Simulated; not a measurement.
Computed with an electronic-structure code on PBE0-D4/def2-TZVP structures; ΔE is electronic, products minus reactants. CCSD(T)/CBS adds triple-zeta CCSD(T) − MP2 to the extrapolated MP2 energy (def2 sets, frozen cores). For Ge, Se outer-core shells are correlated without core-valence functions, which leaves a few kJ/mol of doubt a bond. Scalar relativity is left out up to krypton. Each species was taken in one conformer, which may not be the lowest.

Consider the formal exchange of groups at a Ge–F bond: `[F][Ge]([F])([Cl])[SeH]` + `COC(O)C=O` → `C[O][Ge]([F])([Cl])[SeH]` + `O=CC(O)F`.

```csv
species,CCSD(T)/CBS(def2) energy (Eh)
`[F][Ge]([F])([Cl])[SeH]`,-5136.92697
`COC(O)C=O`,-343.25183
`C[O][Ge]([F])([Cl])[SeH]`,-5152.14479
`O=CC(O)F`,-328.02185
```

**Question.** Work out ΔE.

**Answer.** ΔE = (-5152.14479) + (-328.02185) − (-5136.92697) − (-343.25183) = 0.01216 Eh = +7.6 kcal/mol.

Largest T1 diagnostic among the species: 0.014.

Wall times of runs on species here: PBE0-D4/def2-TZVP vibrational analysis (2 runs), 93 to 94 s each. They ran on 2 to 4 threads of Arm Neoverse V2 (where recorded). Some shared hosts; development build.
